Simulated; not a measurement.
**Abstraction of F: C2H7FSi + SiF3 → C2H7Si + SiF4**

Species: C2H7FSi `CC[SiH2]F`, singlet; SiF3 `F[Si](F)F`, doublet; C2H7Si `CC[SiH2]`, doublet; SiF4 (silicon tetrafluoride) `F[Si](F)(F)F`, singlet. A radical takes F: the energy is the difference in strength between two Si–F bonds in different surroundings.

Shapes, held fixed at every level: PBE0-D4/def2-TZVP. Flexible molecules stand in one conformer, not always the lowest. Programs: an electronic-structure code. The zero-point and thermal change to 298 K, harmonic and unscaled (PBE0-D4/def2-TZVP), is -1.9 kJ/mol.

```tsv
level	kind	ΔH(298 K) (kJ/mol)	less CCSD/def2-SVP
MP2/def2-SVP	perturbation theory	-47.4	+3.8
MP2/def2-TZVPP	perturbation theory	-43.1	+8.1
HF/def2-SVP	Hartree–Fock	-43.6	+7.6
r2SCAN-D4/def2-TZVPP	meta-GGA	-42.6	+8.6
PBE0-D4/def2-TZVPP	global hybrid	-42.4	+8.8
r2SCAN0-D4/def2-TZVPP	global hybrid	-47.2	+4.0
wB97X-V/def2-TZVPP	range-separated hybrid	-37.5	+13.7
CCSD/def2-SVP	coupled cluster or CI	-51.2	0.0
```

The highest level, CCSD/def2-SVP, gives ΔH(298 K) = -51.2 kJ/mol; the levels span -51.2 to -37.5. The column of differences is taken from that level and isn't an error. No measured value is set beside it here. Open shells run unrestricted. CCSD/def2-SVP lies outside the range of all other levels here, so it shouldn't be taken on trust.

Time and hardware: 28 timed runs behind this (inputs of 4 to 11 atoms) needed 0.9 s to 1.7 min of wall time each (median 4.6 s), on 2 to 4 threads of various AMD EPYC and Arm Neoverse processors (where recorded), plus one NVIDIA H100 GPU for 2 of the runs. Some hosts and some GPUs were shared with other jobs. The program was a development build.
